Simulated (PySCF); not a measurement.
C3H5F3OSi.
Z-matrix (Å and degrees, PBE0-D3(BJ)/def2-SVP geometry), rows numbered from 1:
```
C 
C   1  1.3328
O   2  1.3427  1  123.59
Si  3  1.6883  2  132.99  1   138.65
C   2  1.5094  1  121.94  3  -177.22
F   5  1.3261  2  112.69  1    -4.23
F   5  1.3338  2  111.25  1   117.68
F   5  1.3462  2  109.86  1  -124.42
H   1  1.0906  2  119.94  3    -2.13
H   1  1.0888  2  120.45  3   177.20
H   4  1.4855  3  103.96  2  -170.14
H   4  1.4904  3  110.05  2   -51.47
H   4  1.4886  3  111.18  2    71.29
```

Computed with PySCF at CAM-B3LYP/def2-SVPD, non-relativistic, on one gas-phase PBE0-D3(BJ)/def2-SVP geometry that isn't relaxed in the solvent. The solvent is an IEF-PCM continuum (cavity from Bondi-type radii × 1.2), and excitations are vertical TDDFT with non-equilibrium linear response and a frozen core. Only the electrostatic response of the medium enters.

Gas-phase singlets (H = HOMO, L = LUMO):

| state | E (eV) | λ (nm) | f | leading configurations |
| --- | --- | --- | --- | --- |
| S1 | 6.765 | 183 | 0.394 | H→L 94% |
| S2 | 6.912 | 179 | 0.010 | H→L+1 91% |
| S3 | 7.626 | 163 | 0.012 | H-1→L 79%, H-3→L 16% |
| S4 | 7.671 | 162 | 0.037 | H→L+2 56%, H→L+3 25% |
| S5 | 7.976 | 155 | 0.012 | H-1→L+1 85% |

Task: What are the lowest 5 singlets in acetonitrile (ε = 35.69)?

Result: 
```tsv
state	E (eV)	λ (nm)	f	leading configurations	change by rank (eV)
S1	6.642	187	0.462	H→L 96%	-0.123
S2	6.915	179	0.010	H→L+1 93%	+0.003
S3	7.666	162	0.009	H-1→L 78%, H-3→L 18%	+0.040
S4	7.732	160	0.047	H→L+2 59%, H→L+4 14%	+0.061
S5	8.007	155	0.015	H-1→L+1 80%	+0.031
```

Task: The ground-state energy changes by -0.084 eV from gas to acetonitrile. By how much does the total energy of gas-phase S1 change?

Result: E(S1) = E(S0) + excitation energy, so it changes by -0.084 − 0.123 = -0.207 eV: it is lowered more than the ground state, which is what a red shift means. This is the vertical state, with the slow part of the continuum still set for S0.

Task: How do the frontier levels move from gas to acetonitrile?

Result: 
```tsv
orbital	gas (eV)	solvent (eV)	change (eV)	Löwdin shares, gas	Löwdin shares, solvent
LUMO+2	1.21	1.37	+0.16	Si4 49 %, H11 10 %, H13 9 %, H12 8 %	Si4 47 %, H13 11 %, H11 10 %, H12 9 %
LUMO+1	0.87	1.02	+0.15	Si4 34 %, O3 12 %, H12 11 %, H13 11 %	Si4 31 %, O3 12 %, H12 10 %, H13 9 %
LUMO	0.56	0.69	+0.13	C1 30 %, C2 28 %, O3 8 %, H9 7 %	C1 30 %, C2 28 %, O3 8 %, H9 7 %
HOMO	-9.05	-8.93	+0.12	C1 34 %, C2 26 %, O3 24 %	C1 33 %, C2 26 %, O3 24 %
HOMO-1	-10.71	-10.60	+0.11	O3 33 %, Si4 22 %, H13 17 %, H11 10 %	O3 32 %, Si4 23 %, H13 18 %, H11 11 %
HOMO-2	-11.38	-11.20	+0.18	Si4 36 %, H12 28 %, H11 12 %, O3 7 %	Si4 36 %, H12 28 %, H11 13 %, O3 7 %
HOMO-3	-12.17	-12.06	+0.11	Si4 22 %, O3 21 %, H11 12 %, H13 10 %	O3 24 %, Si4 21 %, H11 11 %, C2 9 %
```

The HOMO–LUMO gap goes from 9.61 to 9.62 eV.

The run took 39 s on Arm Neoverse V1, one thread, no GPU, shared host with 32 logical CPUs at a one-minute load of 16, and the process peaked at 1.1 GiB of memory. This is the whole response run at CAM-B3LYP/def2-SVPD in acetonitrile, SCF included.
